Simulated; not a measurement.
Values are calculated unless marked as measured or tabulated.
The mean radii <r> (bohr) of the occupied orbitals of an atom or ion are listed with their occupations. Code: a radial shooting solver on a logarithmic mesh with Libxc functionals. Model: scalar-relativistic Kohn-Sham, r2SCAN, spin-polarised, spherical densities, finite nucleus; meta-GGA in the generalised Kohn-Sham scheme; Fermi nuclear charge, rms radius of each element as measured or else 0.836 A^(1/3) + 0.57 fm.

orbital  occ.      <r>
1s down     1  0.01433
1s up       1  0.01433
2s up       1  0.06018
2s down     1  0.06018
2p up       3  0.05561
2p down     3  0.05561
3s up       1   0.1548
3s down     1   0.1547
3p up       3   0.1582
3p down     3   0.1580
3d up       5   0.1437
3d down     5   0.1435
4s up       1   0.3290
4s down     1   0.3295
4p up       3   0.3488
4p down     3   0.3495
4d up       5   0.3557
4d down     5   0.3567
4f up       7   0.3399
4f down     2   0.3412

Name the element and its charge. Open shells, if any, are filled with parallel spins first.

Answer. Z = 89, actinium, charge +34: Ac34+ in [Kr] 4d10 4f9. The 1s radius gives Z: for a bare nucleus <r> = (2 gamma + 1)/(2Z) with gamma = sqrt(1 - (Z/c)^2), 0.01416 bohr for Z = 89, and screening makes it slightly larger (0.01433 here). The occupations add up to 55, and the charge is Z minus that.

Run time: the run behind this took 0.16 s of wall time on one thread (processor not recorded).
